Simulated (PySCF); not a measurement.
Species: C₃H₉AuIP (singlet state).
SMILES: `C[P](C)(C)->[Au][I]`

Computed with PBE0-D3(BJ)/def2-SVP geometry optimisation, gas phase, def2 core potentials past Kr (PySCF 2.14.0).

Masses are those of the commonest isotopes; rigid-rotor values at the optimised geometry. 

Task: Give the principal moments of inertia and the rotational constants in MHz.

Result: Ia = 141.56, Ib = 1470.66, Ic = 1470.77 u·Å²; 505379 MHz·u·Å²/I gives A = 3570, B = 343.6, C = 343.6 MHz.

Task: Classify the top.

Result: A prolate symmetric top, as the point group C3v requires two equal moments. Ray's parameter κ = (2B − A − C)/(A − C) = -1.000; −1 is the prolate and +1 the oblate limit.

Task: Where do the R-branch lines fall?

Result: The dipole of 9.56 D lies along the symmetry axis, so ΔK = 0 and J+1 ← J falls at 2B(J+1) for every K: 0.69 GHz, 1.37 GHz, 2.06 GHz, 2.75 GHz, 3.44 GHz for J = 0 to 4.

Task: Estimate the classical rotational partition function at 10 K, 25 K and 50 K.

Result: Point group C3v, symmetry number σ = 3; q = (√π/σ)·√((kT/h)³/(ABC)), k/h = 20836.6 MHz/K: 2740 at 10 K, 10800 at 25 K, 30600 at 50 K.

PBE0-D3(BJ)/def2-SVP frequencies: not computed here. Zero-point vibration and centrifugal distortion are left out.

The run took 2.7 min wall on one thread, Arm Neoverse V1 (aarch64), no GPU, shared host with 32 logical CPUs at a one-minute load of 24, and the process peaked at 0.74 GiB of memory. This is the geometry optimisation.
